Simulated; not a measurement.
The same molecule with X = B, Al, Ga, In. PBE0-D4/def2-TZVP geometries, multiplicity 1. Each molecule was computed in one conformer, which needn't be the lowest.

Elements past krypton have def2 core potentials. Scalar relativity is left out up to krypton.

```
 X                 molecule  mean X–Cl bond length / Å  mean X–N bond length / Å  LUMO energy (PBE0/def2-TZVPP) / eV  HOMO energy (B3LYP/def2-TZVPP) / eV  HOMO energy (ωB97M-V/def2-TZVPP) / eV
 B           `O=C=NB(Cl)Cl`                      1.746                     1.404                               -1.85                                -8.79                                 -11.32
Ga  `O=C=[N][Ga]([Cl])[Cl]`                      2.110                     1.810                               -1.76                                -8.94                                 -11.44
In  `O=C=[N][In]([Cl])[Cl]`                      2.290                     2.004                               -2.79                                -8.73                                 -11.23
```

Problem. Give the row for X = Al, `O=C=[N][Al]([Cl])[Cl]`. (An estimate is asked.)

Solution. The program gave:
| X | molecule | mean X–Cl bond length / Å | mean X–N bond length / Å | LUMO energy (PBE0/def2-TZVPP) / eV | HOMO energy (B3LYP/def2-TZVPP) / eV | HOMO energy (ωB97M-V/def2-TZVPP) / eV |
| --- | --- | --- | --- | --- | --- | --- |
| Al | `O=C=[N][Al]([Cl])[Cl]` | 2.068 | 1.743 | -1.28 | -8.78 | -11.28 |

From B to In the mean X–Cl bond length rises at each step, by 0.544 Å in all; the mean X–N bond length rises at each step, by 0.600 Å in all; the LUMO energy (PBE0/def2-TZVPP) isn't monotonic: highest at Al, lowest at In; the HOMO energy (B3LYP/def2-TZVPP) isn't monotonic: highest at In, lowest at Ga; the HOMO energy (ωB97M-V/def2-TZVPP) isn't monotonic: highest at In, lowest at Ga. Bonds lengthen as the atom grows down the group.

B3LYP here is the variant with VWN-RPA as its local correlation; programs differ in this.

Positive LUMOs are unbound, so they and the gaps depend on the basis.

Wall-clock times of runs on species here (6 atoms): PBE0-D4/def2-TZVPP single point (4 runs), 1.9 to 3.3 s each; B97M-V/def2-TZVPP single point (4 runs), 4.5 to 6.5 s each; wB97M-V/def2-TZVPP single point (4 runs), 7 to 11 s each; PBE0-D4/def2-TZVP relaxation (4 runs), 15 to 45 s each; PBE0-D4/def2-TZVP vibrational analysis (4 runs), 69 s to 1.9 min each. They ran on 4 threads of Arm Neoverse V2. The hosts were shared with other jobs. The program was a development build.
